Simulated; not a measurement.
`F[SiH]([AlH2])[AlH][Cl]` + H–F → `F[SiH](F)[AlH2]` + `[AlH2][Cl]` at 500 K and 1 bar (cleavage of the Si–Al bond).

Gas-phase electronic energies from the program, PBE0-D4/def2-TZVP geometries. CCSD(T)/CBS is the MP2 limit (def2-TZVPP, def2-QZVPP) plus CCSD(T) − MP2 in def2-TZVPP, frozen cores. This one scheme is used for every species. Each species was taken in one conformer, which may not be the lowest. Close contacts that the SMILES don't draw, and that count in the energies: Cl···Al 2.51 Å in `F[SiH]([AlH2])[AlH][Cl]`.

```tsv
species	CCSD(T)/CBS energy (Eh)	H − E (kJ/mol)	S (J/(mol·K))
`F[SiH]([AlH2])[AlH][Cl]`	-1335.18990	145.8	464.6
H–F	-100.39570	39.4	188.7
`F[SiH](F)[AlH2]`	-732.58614	114.4	397.4
`[AlH2][Cl]`	-703.04476	61.0	282.3
```

H − E and S are ideal-gas, rigid-rotor, harmonic terms from PBE0-D4/def2-TZVP, for one conformer and one mirror image of each species. 1 Eh = 2625.50 kJ/mol, R = 8.31446 J/(mol·K).

Q: By hand: ΔE, ΔH, ΔS and ΔG.

A: ΔE = (-732.58614) + (-703.04476) − (-1335.18990) − (-100.39570) = -0.04530 Eh = -118.9 kJ/mol. Δ(H − E) = 114.4 + 61.0 − 145.8 − 39.4 = -9.8, so ΔH = -128.7 kJ/mol. ΔS = 397.4 + 282.3 − 464.6 − 188.7 = 26.4 J/(mol·K). ΔG = -128.7 − 500 × (26.4)/1000 = -141.9 kJ/mol.

Q: By hand: the equilibrium constant, and the temperature at which ΔG would vanish if ΔH and ΔS stayed fixed.

A: log₁₀ K = −ΔG/(RT ln 10) = 14.8. ΔH and −TΔS have one sign here, so there is no such temperature.

ΔH outweighs TΔS. A doubt of 5 kJ/mol in ΔE shifts log₁₀ K by 0.5 here. Other conformers and mirror images would add mixing entropy, several J/(mol·K) or more a flexible species. Modes under 60 cm⁻¹, often nearly free rotors, make the harmonic entropy too high. These are equilibria of isolated gas molecules and say nothing of rates. Largest T1 diagnostic: 0.013 (customary marks: 0.02 for closed shells, 0.045 for open ones).

Wall-clock times of runs on species here (2 to 9 atoms): PBE0-D4/def2-TZVPP single point (4 runs), 0.15 to 7.5 s each; CCSD(T)/def2-QZVPP single point (2 runs), 0.75 to 4.3 s each; PBE0-D4/def2-TZVP relaxation (4 runs), 0.76 s to 4.6 min each; MP2/def2-QZVPP single point (2 runs), 24 to 46 s each; CCSD(T)/def2-TZVPP single point (4 runs), 0.25 s to 2.2 min each; PBE0-D4/def2-TZVP vibrational analysis (4 runs), 1.2 s to 3.3 min each. They ran on 2 to 4 threads of various Arm Neoverse and Intel Xeon processors (where recorded). Some hosts were shared, so the times are rough. The program was a development build.
